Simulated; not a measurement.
Trial structure: LaF3 (intended: SMILES [F][La]([F])[F]), every atom displaced at random, sigma 0.20 A.

```xyz
4

La     0.0307    -0.2214    -0.0104
F     -1.5376    -1.1790    -0.0591
F     -0.2070     1.9586    -0.7758
F      1.7139    -0.5581     0.8453
```
Charge 0, spin multiplicity 1.

The numbers are results of PBE0/def2-TZVP with def2 ECPs, restricted, not measurements.

After 6 energy evaluations the energy has fallen by 54.2 kcal/mol and the intended bonds are there. The end point (C3v): minimum.

Final geometry:
```xyz
4

La     0.1131    -0.1238    -0.3225
F     -1.6637    -1.2676     0.0396
F     -0.2105     1.9634    -0.6908
F      1.7610    -0.5720     0.9737
```

Spin–orbit coupling is left out, which matters for heavy atoms. Bonds are judged by distance (1.2 times the sum of covalent radii, 1.32 for bridging hydrogen, 1.5 where pieces are held stiffly; atoms across a flat four-ring of two O, N, S or halogen bridges, and doubly bridged s-block atoms, are not joined).
